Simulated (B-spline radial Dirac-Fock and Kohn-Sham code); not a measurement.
## Form factor and incoherent scattering function of La

System: the free lanthanum atom, 1s2 2s2 2p6 3s2 3p6 3d10 4s2 4p6 4d10 5s2 5p6 5d3 (an excited configuration).

Input file task.json (cfg lists n, l and occupation; rrms is the nuclear radius in fm):

```json
{"items": [{
  "Z": 57,
  "q": 0,
  "cfg": [[1, 0, 2], [2, 0, 2], [2, 1, 6], [3, 0, 2], [3, 1, 6], [3, 2, 10], [4, 0, 2], [4, 1, 6], [4, 2, 10], [5, 0, 2], [5, 1, 6], [5, 2, 3]],
  "A": 139,
  "rrms": 4.855,
  "do": ["scatter"],
  "s": [0.0, 0.06, 0.07, 0.09, 0.11, 0.14, 0.17, 0.22, 0.28, 0.35, 0.43, 0.55, 0.69, 0.86, 1.08, 1.36, 1.71, 2.14, 2.69, 3.38, 4.25, 5.34, 6.7],
  "pz": [0, 0.1, 0.14, 0.19, 0.26, 0.35, 0.49, 0.67, 0.91, 1.3, 1.7, 2.4, 3.2, 4.4, 6.1, 8.3, 11.0, 16.0, 21.0, 29.0, 40.0],
  "hv_scatter": [2000, 5000, 10000, 17479.3, 20000, 50000, 200000, 500000]
}]}
```

Run with: `python xray_run.py task.json out`

The computed values come from a radial finite-basis atomic code: relativistic Hartree-Fock (Dirac-Fock) wave functions, averaged over the configuration. f₀ is the Fourier transform of the spherical electron density, S the Waller-Hartree incoherent function, and s = sin θ/λ.

| s (Å⁻¹) | f₀ | S |
| --- | --- | --- |
| 0 | 57.000 | 0.000 |
| 0.06 | 54.994 | 2.393 |
| 0.07 | 54.382 | 2.993 |
| 0.09 | 53.047 | 4.163 |
| 0.11 | 51.628 | 5.276 |
| 0.14 | 49.446 | 6.872 |
| 0.17 | 47.282 | 8.424 |
| 0.22 | 43.858 | 10.939 |
| 0.28 | 40.202 | 13.781 |
| 0.35 | 36.601 | 16.712 |
| 0.43 | 33.167 | 19.450 |
| 0.55 | 28.849 | 22.732 |
| 0.69 | 24.671 | 26.092 |
| 0.86 | 20.816 | 29.813 |
| 1.08 | 17.529 | 33.888 |
| 1.36 | 14.720 | 37.711 |
| 1.71 | 11.727 | 41.021 |
| 2.14 | 8.658 | 44.042 |
| 2.69 | 6.286 | 46.930 |
| 3.38 | 4.968 | 49.511 |
| 4.25 | 4.003 | 51.724 |
| 5.34 | 2.936 | 53.467 |
| 6.7 | 1.993 | 54.670 |

f₀ starts at the number of electrons, 57, and has fallen to half at s ≈ 0.56 Å⁻¹. The sum of ⟨r²⟩ over the electrons is 86.63 bohr². It fixes the forward electron scattering factor, f_e(0) = (a₀/3)Σ⟨r²⟩ = 15.282 Å.
